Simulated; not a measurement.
Z-matrix (Å, degrees):
```
Si
F 1 1.603
C 1 1.858 2 109.9
N 1 1.706 2 105.5 3 -119.1
H 1 1.487 2 104.7 3 117.9
Si 3 1.854 1 116.3 2 -151.4
H 3 1.096 1 108.6 2 84.3
H 3 1.097 1 107.8 2 -31.1
H 4 1.008 1 119.4 2 -41.9
H 4 1.009 1 118.9 2 176.4
N 6 1.697 3 110.6 1 -150.3
F 6 1.619 3 106.7 1 -27.1
H 6 1.479 3 114.2 1 87.6
H 11 1.007 6 121.6 3 -166.8
H 11 1.006 6 122.1 3 39.3
```

Charge 0, multiplicity 1.

List the PBE/def2-TZVPP orbital energies in eV. (An estimate is asked.)

Computed: Occupied: -1780.38, -1780.23, -659.51, -659.37, -380.28, -379.93, -268.60, -137.97, -137.82, -94.76, -94.70, -94.68, -94.63, -94.54, -94.52, -29.21, -29.10, -21.38, -21.08, -17.49, -13.42, -12.96, -12.46, -12.23, -11.22, -10.95, -10.84, -10.34, -10.18, -9.91, -9.83, -8.84, -8.63, -8.13, -7.55, -6.61, -6.10. Lowest empty: -0.13, 0.13, 0.31, 0.59, 0.96, 1.17, 1.81, 1.87.
